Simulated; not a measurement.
The americium ion Am+, configuration [Rn] 5f7 6d0.5 7s0.5 (fractional occupations, a model configuration).

Method: scalar-relativistic Kohn-Sham, PBE, spin-polarised, spherical densities, point nucleus; open shells are filled with parallel spins first (spin-orbit coupling, left out, can overturn this in heavy ions); computed with a radial shooting solver on a logarithmic mesh with Libxc functionals.

Energy parts (eV):
part                       energy
total                  -826965.04
kinetic                 988366.08
electron-nucleus      -2107598.21
Hartree                 305891.58
exchange-correlation    -13624.49

Orbitals (lengths in bohr, moments of r in powers of bohr; <r^-3> diverges for s and p1/2; r(max) is where P^2 peaks):
orbital  occ.  eigenvalue (eV)   <1/r>  <r^-3>      <r>    r(max)
1s up       1        -125666.3   130.7       -  0.01299  0.007640
1s down     1        -125666.3   130.7       -  0.01299  0.007640
2s up       1        -23790.94   30.79       -  0.05451   0.04588
2s down     1        -23790.91   30.79       -  0.05451   0.04588
2p up       3        -19512.95   25.17   54570  0.05132   0.03962
2p down     3        -19512.92   25.17   54570  0.05132   0.03962
3s up       1        -6071.738   11.31       -   0.1408    0.1302
3s down     1        -6071.023   11.31       -   0.1408    0.1302
3p up       3        -4894.428   9.737   13410   0.1459    0.1339
3p down     3        -4893.675   9.738   13410   0.1459    0.1339
3d up       5        -3928.863   8.999    1444   0.1329    0.1096
3d down     5        -3928.274   9.000    1444   0.1329    0.1096
4s up       1        -1579.044   4.942       -   0.3038    0.2894
4s down     1        -1578.578   4.941       -   0.3038    0.2894
4p up       3        -1195.280   4.305    3586   0.3288    0.3111
4p down     3        -1194.896   4.304    3585   0.3288    0.3111
4d up       5        -828.3509   3.888   354.3   0.3406    0.3138
4d down     5        -827.9258   3.888   354.2   0.3405    0.3138
4f up       7        -445.8749   3.548   80.30   0.3339    0.2708
4f down     7        -445.1890   3.548   80.29   0.3338    0.2709
5s up       1        -359.1749   2.248       -   0.6266    0.5967
5s down     1        -356.8771   2.256       -   0.6249    0.5958
5p up       3        -239.1284   1.927   874.9   0.7078    0.6653
5p down     3        -236.0865   1.935   884.4   0.7053    0.6637
5d up       5        -117.8756   1.606   71.16   0.8259    0.7482
5d down     5        -114.1242   1.614   72.16   0.8227    0.7453
6s up       1         -57.7910  0.9561       -    1.383     1.263
6s down     1         -53.9061  0.9459       -    1.395     1.268
6p up       3         -29.6164  0.7445   134.6    1.735     1.525
6p down     3         -26.5436  0.7287   126.9    1.767     1.541
5f up       7          -9.4425   1.018   7.247    1.331    0.9587
7s up     0.5          -9.1641  0.3380       -    3.696     3.223
6d up     0.5          -6.9029  0.4225   4.078    3.032     2.318
5f down     0          -5.6210  0.9858   6.898    1.413    0.9563

The highest occupied level is 6d up at -6.903 eV. The density falls to 0.001 e/bohr^3 at r = 4.36 bohr.

Cost: the calculation behind this took 0.52 s (wall time) on one thread (processor not recorded).
